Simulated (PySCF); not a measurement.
# Shieldings and the share of exact exchange

Molecule: `C([C](=C)[GeH3])(F)F`, C3H6F2Ge.

Molfile (atoms numbered from 1):
```
C3H6F2Ge
     RDKit          3D

 12 11  0  0  0  0  0  0  0  0999 V2000
   -0.9521   -1.1283   -0.7405 C   0  0  0  0  0  0  0  0  0  0  0  0
   -0.2759   -0.1672   -0.1056 C   0  0  0  0  0  0  0  0  0  0  0  0
    1.6782   -0.0694   -0.1320 Ge  0  0  0  0  0  4  0  0  0  0  0  0
   -1.0146    0.8854    0.6597 C   0  0  0  0  0  0  0  0  0  0  0  0
   -0.5601    2.1154    0.3154 F   0  0  0  0  0  0  0  0  0  0  0  0
   -0.7921    0.7416    1.9877 F   0  0  0  0  0  0  0  0  0  0  0  0
   -0.4483   -1.9265   -1.2938 H   0  0  0  0  0  0  0  0  0  0  0  0
   -2.0489   -1.1594   -0.7311 H   0  0  0  0  0  0  0  0  0  0  0  0
    2.1822   -1.3933   -0.7327 H   0  0  0  0  0  0  0  0  0  0  0  0
    2.2250    0.1116    1.2915 H   0  0  0  0  0  0  0  0  0  0  0  0
    2.1406    1.1045   -1.0096 H   0  0  0  0  0  0  0  0  0  0  0  0
   -2.1058    0.8593    0.4872 H   0  0  0  0  0  0  0  0  0  0  0  0
  1  2  2  0
  2  3  1  0
  2  4  1  0
  4  5  1  0
  4  6  1  0
  1  7  1  0
  1  8  1  0
  3  9  1  0
  3 10  1  0
  3 11  1  0
  4 12  1  0
M  END
```

GIAO shieldings (ppm, equivalent atoms averaged) in PySCF on the PBE0-D3(BJ)/def2-SVP geometry, basis pcSseg-1, gas phase, non-relativistic:

| functional | exact exchange (%) | σ(C4) | σ(Ge3) | σ(F5/F6) |
| --- | --- | --- | --- | --- |
| BLYP | 0 | 46.7 | 1487.0 | 271.2 |
| BP86 | 0 | 52.7 | 1502.8 | 274.0 |
| PBE | 0 | 52.9 | 1509.0 | 272.2 |
| PBE0 | 25 | 62.3 | 1561.2 | 293.4 |
| mPW1PW91 | 25 | 61.6 | 1553.0 | 294.2 |
| BHandHLYP | 50 | 65.5 | 1594.4 | 309.0 |
| HF | 100 | 83.2 | 1694.9 | 336.2 |

Problem. Fit each shielding as a line in the percentage of exact exchange.

Solution. σ(C4) = 51.6 + 0.32 x (rms 2.5 ppm); σ(Ge3) = 1502.1 + 1.94 x (rms 7.7 ppm); σ(F5/F6) = 274.5 + 0.64 x (rms 2.7 ppm). The functionals also differ in their semilocal parts, which the line can't hold; Hartree–Fock has no correlation at all.

Problem. What does the line predict for B3LYP (20 %), and what does the run give?

Solution. σ(C4): 58.0 predicted, 54.7 computed; σ(Ge3): 1540.9 predicted, 1530.3 computed; σ(F5/F6): 287.3 predicted, 288.6 computed ppm.

Cost: 8 timed runs behind this (inputs of 12 atoms) took 9.4 to 23 s of wall time each (median 17 s), on one thread of Arm Neoverse V1. Of these: HF/pcSseg-1 NMR shielding, 9.4 s; BHandHLYP/pcSseg-1 NMR shielding, 17 s; PBE0/pcSseg-1 NMR shielding, 17 s; mPW1PW91/pcSseg-1 NMR shielding, 17 s; BLYP/pcSseg-1 NMR shielding, 23 s; PBE/pcSseg-1 NMR shielding, 23 s. The times give a sense of scale, and aren't a controlled comparison. The hosts were shared with other jobs, which can slow a run.
